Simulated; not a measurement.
## One step, several reactants

Four-centre ligand exchange: in every member these bonds form or tighten: H–S, N–Si; these break or loosen: H–N, S–Si. Only the spectator groups change.

Gas-phase electronic energies, without zero-point energy, by CCSD(T) at an estimated basis limit (MP2 extrapolated from triple and quadruple zeta, plus CCSD(T) − MP2 in triple zeta); the program, def2-TZVPP and QZVPP, frozen cores, on PBE0-D4/def2-TZVP structures. Extrapolation: Hartree–Fock as exp(−7.88 √X), correlation as X^−2.97. All energies, in kcal/mol, count from the separated reactants, without counterpoise correction; the start and end structures are the complexes reached by relaxing down from the saddle, and deeper ones may exist. Brackets give SMILES, or, where every atom is bracketed, only which atoms are joined. Steps whose reference was doubtful or whose search ended elsewhere are left out.

| reactants | products | start structure | saddle | end structure | saddle by PBE0-D4/TZ |
| --- | --- | --- | --- | --- | --- |
| SiH₄SO ([OH][SiH2][SH]) + NH₃ | SiNH₅O ([NH2][SiH2][OH]) + H₂S | -4.28 | 19.18 | -1.71 | 15.49 |
| Si₂H₆S ([SiH3][SiH2][SH]) + NH₃ | Si₂NH₇ ([NH2][SiH2][SiH3]) + H₂S | -3.17 | 18.70 | 1.60 | 15.37 |
| SiH₄S ([SiH3][SH]) + CH₅N ([CH3][NH2]) | CH₇NSi ([CH3][NH][SiH3]) + H₂S | -5.41 | ? | -0.84 | 14.19 |
| CH₆SSi ([CH3][SiH2][SH]) + NH₃ | CH₇NSi ([CH3][SiH2][NH2]) + H₂S | -3.24 | 21.60 | 0.15 | 18.33 |

Task: What is the height of the saddle for SiH₄S ([SiH3][SH]) + CH₅N ([CH3][NH2])? (Judge from chemistry; the value comes from the calculation.)

Result: Computed: 16.51 kcal/mol relative to the separated reactants, the lowest of the series; above its start structure the barrier is 16.51 − (-5.41) ≈ 21.91 kcal/mol.

Task: How do the PBE0-D4 saddles lie against the coupled-cluster estimate?

Result: All lower, by 2.32 to 3.68 kcal/mol.

The T1 diagnostic stays at or below 0.013.

For scale, one of the runs: CCSD(T)/def2-TZVPP, 283 basis functions, launched by `dft run in.yaml --threads 8 --pin off --events-out ev --progress --plain --max-ram 19148MiB`. The run took 31 s on 8 CPU threads of an Intel Xeon 6975P-C (shared host), with 8.4 GiB of host memory at its peak.
